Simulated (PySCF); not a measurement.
# ²⁹Si chemical shifts

Theory: NMR shieldings at PBE0/pcSseg-1/GIAO, geometry from GFN2-xTB, in PySCF 2.14 (fast rotation and ring inversion assumed for equivalent nuclei, no relativistic terms, a single conformation, gas phase).

Shieldings were converted by a linear fit to measured shifts: ²⁹Si: δ = 279.94 − 0.822σ (rms 8.9 ppm, 72 shifts, 25.8 ppm with the 6 outliers that the fit left out vs TMS, solution or neat liquid). A few per cent of atoms miss by over 2 rms, more outside the fitted compound classes.

**Question.** Give the ²⁹Si shifts of `C[Si@@](N)([SiH3])CC(F)(F)F`, `CSC(=C=S)CC(=O)[SiH2]O`.

**Answer.** 
```
                                                         compound                        environment  δ (ppm)
[CH3:1][Si@@:2]([NH2:3])([SiH3:4])[CH2:5][C:6]([F:7])([F:8])[F:9]  Si2: silicon bonded to 2 C, N, Si     -8.8
[CH3:1][Si@@:2]([NH2:3])([SiH3:4])[CH2:5][C:6]([F:7])([F:8])[F:9]     Si4: silicon bonded to Si, 3 H   -103.6
                                           CSC(=C=S)CC(=O)[SiH2]O        silicon bonded to C, O, 2 H    -47.0
```

**Question.** Order these by ²⁹Si shift, lowest first.
A. O=CC#CC#C[SiH3]
B. C#C[Si@H](F)C(C)(C)CS
C. CN[SiH2]C(F)(F)F
D. CC[C@@H]1C[Si@@H](F)CC1=S
E. CSC(=C=S)C[SiH2]C(=O)O

**Answer.** A (-86.4 ppm, silicon bonded to C, 3 H), E (-53.0 ppm, silicon bonded to 2 C, 2 H), C (-41.6 ppm, silicon bonded to C, N, 2 H), B (-14.1 ppm, silicon bonded to 2 C, F, H), D (18.1 ppm, silicon bonded to 2 C, F, H, in a 5-membered ring).

Timing: 7 timed runs behind this (PBE0/pcSseg-1 NMR shielding; inputs of 11 to 20 atoms) needed 13 s to 1.8 min of wall time each (median 67 s), on one thread of various Arm Neoverse processors (where recorded). Some hosts were shared with other jobs, which can slow a run.
